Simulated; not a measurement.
Reactions of `BCCBC`.

Gas-phase electronic energies from the program, PBE0-D4/def2-TZVP geometries. CCSD(T)/CBS adds triple-zeta CCSD(T) − MP2 to the extrapolated MP2 energy (def2 sets, frozen cores). This one scheme is used for every species. Double bonds are as drawn, so ΔE can hold a change between cis and trans. Functionals use def2-TZVPP. For Ge outer-core shells are correlated without core-valence functions, which leaves a few kJ/mol of doubt a bond. Scalar relativity is left out up to krypton. One conformer a species, not always the lowest.

```
                                              reaction  PBE-D4 (kJ/mol)  ωB97X-V (kJ/mol)  MP2/CBS(def2) (kJ/mol)  CCSD(T)/CBS(def2) (kJ/mol)
                     `BCCBC` + `FCS` → `BCSCF` + `CBC`              -17               -17                     -17                         -15
     `BCCBC` + `NC/C(O)=C\F` → `B/C=C(\O)CN` + `CBCCF`              -45               -45                     -49                         -46
           `BCCBC` + `C[SiH2]O` → `BO[SiH2]C` + `CBCC`             -140              -146                    -143                        -144
             `BCCBC` + `C=C1CO1` → `BC1OC1=C` + `CBCC`              -23               -20                     -20                         -20
         `BCCBC` + `CO[SiH2]N` → `BN[SiH2]OC` + `CBCC`             -135              -136                    -135                        -136
  `BCCBC` + `[F][GeH2][SH]` → `BC[S][GeH2][F]` + `CBC`               -6                -5                      -6                          -4
                         `BCCBC` + H–F → `CBCF` + `BC`               34                28                      58                          46
           `BCCBC` + `OB[SiH3]` → `CBBO` + `BCC[SiH3]`               19                17                      14                          16
`BCCBC` + `[NH2][AlH][OH]` → `B[O][AlH][NH2]` + `CBCC`             -142              -148                    -143                        -144
       `BCCBC` + `FB[SiH2]Cl` → `CBBF` + `BCC[SiH2]Cl`                0                -6                      -6                          -4
```

Largest T1 diagnostic: 0.014, for `OB[SiH3]`.

Wall times of runs on species here (2 to 15 atoms): PBE-D4/def2-TZVPP single point (27 runs), 0.2 to 4.2 s each on 2 to 4 threads; wB97X-V/def2-TZVPP single point (27 runs), 0.4 to 11 s each on 2 to 4 threads; PBE0-D4/def2-TZVP relaxation (27 runs), 0.76 s to 1.8 min each on 2 to 4 threads, plus one NVIDIA H100 GPU for one of the runs; PBE0-D4/def2-TZVP vibrational analysis (20 runs), 1.2 s to 8.7 min each on 2 to 4 threads. They ran on various AMD EPYC, Arm Neoverse and Intel Xeon processors (where recorded). Some hosts and some GPUs were shared, and the program was a development build.
